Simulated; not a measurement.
Species: neutral tennessine. Configuration: [Rn] 5f14 6d9.5 7s2 7p5.5 (fractional occupations, a model configuration). Method: Dirac Kohn-Sham, PBEsol, spin-unpolarised, spherical densities, point nucleus; open shells fill j = l - 1/2 first; computed with a radial shooting solver on a logarithmic mesh with Libxc functionals.

Spin-orbit splittings of the eigenvalues, e(l+1/2) - e(l-1/2), with zeta = 2 splitting/(2l+1) and mean radii in bohr:

shell,occ.,splitting (eV),zeta (eV),<r> j=l-1/2,<r> j=l+1/2
2p,6,14170,9450,0.02788,0.04239
3p,6,3461,2307,0.09005,0.1160
3d,10,547.0,218.8,0.09855,0.1053
4p,6,1001,667.5,0.2056,0.2523
4d,10,150.8,60.32,0.2432,0.2550
4f,14,45.01,12.86,0.2338,0.2393
5p,6,296.6,197.8,0.4182,0.5074
5d,10,39.88,15.95,0.5310,0.5559
5f,14,9.136,2.610,0.6203,0.6348
6p,6,69.57,46.38,0.8648,1.080
6d,9.5,6.332,2.533,1.303,1.388
7p,5.5,8.174,5.449,2.174,3.087

Timing: the calculation behind this took 0.26 s of wall time on one thread (processor not recorded).
